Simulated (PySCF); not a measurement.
## Highest orbital energy against ionisation energy along the halogens

Calculated with PySCF 2.14, no spin-orbit coupling. Each cell gives −ε(HOMO) / ΔSCF in eV; NIST values include spin-orbit coupling, (s) semi-empirical, (t) theoretical.

```tsv
species	UHF	LDA	PBE	PBE0	r2SCAN	NIST (lowest levels)
F²⁺ (x2c-TZVPPall with one added diffuse shell each of s, p, d type, spin-free X2C)	63.879 / 62.247	51.600 / 63.178	51.563 / 62.848	54.819 / 62.926	52.814 / 63.166	62.708 (s)
Cl²⁺ (x2c-TZVPPall with one added diffuse shell each of s, p, d type, spin-free X2C)	39.680 / 38.950	33.023 / 39.659	33.094 / 39.579	34.948 / 39.658	33.767 / 39.825	39.8 ± 0.11 (s)
Br²⁺ (x2c-TZVPPall with one added diffuse shell each of s, p, d type, spin-free X2C)	35.209 / 34.646	29.473 / 35.313	29.438 / 35.127	31.097 / 35.237	30.042 / 35.456	34.871 ± 0.019
I²⁺ (x2c-TZVPPall with one added diffuse shell each of s, p, d, f type, spin-free X2C)	30.300 / 29.839	25.544 / 30.479	25.464 / 30.272	26.884 / 30.386	25.954 / 30.518	29.57 ± 0.025
At²⁺ (x2c-TZVPPall with one added diffuse shell each of s, p, d, f type, spin-free X2C)	28.685 / 28.267	24.210 / 28.897	24.104 / 28.660	25.459 / 28.780	24.593 / 28.908	26.58 ± 0.05 (s)
```

**Question.** How far is −ε(HOMO) from ΔSCF on average for each method, and why?

**Answer.** UHF 0.76 eV; LDA -6.74 eV; PBE -6.56 eV; PBE0 -4.76 eV; r2SCAN -6.14 eV. Hartree-Fock orbital energies lack relaxation and so exceed the ΔSCF value; semilocal functionals have convex E(N) from self-interaction, so their HOMO lies far too high; exact exchange moves hybrids part of the way back.
